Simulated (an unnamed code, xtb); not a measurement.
PBE-D3(BJ) against CCSD(T) for BHN, multiplicity 2. Each level is taken at its own relaxed geometries (xtb for GFN2-xTB; the unnamed code for the rest; where no basis is named, def2-TZVP; correlated levels with the program's default frozen cores; DFT functionals carry a dispersion term only where D3 is named; B3LYP without a tag has the VWN-RPA local term).

The structure compared is the lowest at CCSD(T) among those that both levels reach and that pass the checks made (modes over 15 cm⁻¹, clear bonding, no singlet with degenerate open orbitals and, where defined, T1 under 0.022 for singlets or 0.03 for open shells and <S²> within 0.1 of the pure value). Its geometry at CCSD(T):

```xyz
3

B      1.1597    -0.0459     0.0256
N     -0.0825     0.0032    -0.0019
H     -1.0771     0.0427    -0.0238
```
Charge 0, spin multiplicity 2.

| quantity | GFN2-xTB | B3LYP/6-31G* | HF | PBE-D3(BJ) | MP2 | CCSD(T) | PBE-D3(BJ) − CCSD(T) |
|---|---|---|---|---|---|---|---|
| mean N–B bond (Å) | 1.242 | 1.241 | 1.222 | 1.244 | 1.235 | 1.243 | +0.001 |
| mean N–H bond (Å) | 0.993 | 0.996 | 0.980 | 1.001 | 0.993 | 0.996 | +0.005 |
| highest mode (cm⁻¹) | 3648 | 3873 | 4066 | 3767 | 3867 | 3830 | -64 |
| harmonic zero-point energy (kcal/mol) | 9.51 | 9.60 | 10.25 | 9.17 | 9.78 | 9.39 | -0.22 |

The ab initio and DFT runs are unrestricted. Only some starts were tried; other isomers or loose complexes may lie lower. Modes are matched by rank, not by symmetry. 

CCSD(T) is a level with limits of its own, so these are differences from it and not errors. Differences are taken before rounding.
Like structures have the same bonds, angles within 12° and torsions within 30°; open shells and d-metal species must also agree within 0.045 Å and 12 % in the top mode, and such a diatomic may not be both longer by over 0.015 Å and stiffer by over 3 % at one level, to screen out the grossest mismatches of electronic state.
GFN2-xTB: This xTB method has no spin polarisation; the multiplicity only sets the occupations.
Bonds are judged by distance (1.2 times the sum of covalent radii, 1.32 for bridging hydrogen, 1.5 where pieces are held stiffly; atoms across a flat four-ring of two O, N, S or halogen bridges, and doubly bridged s-block atoms, are not joined).
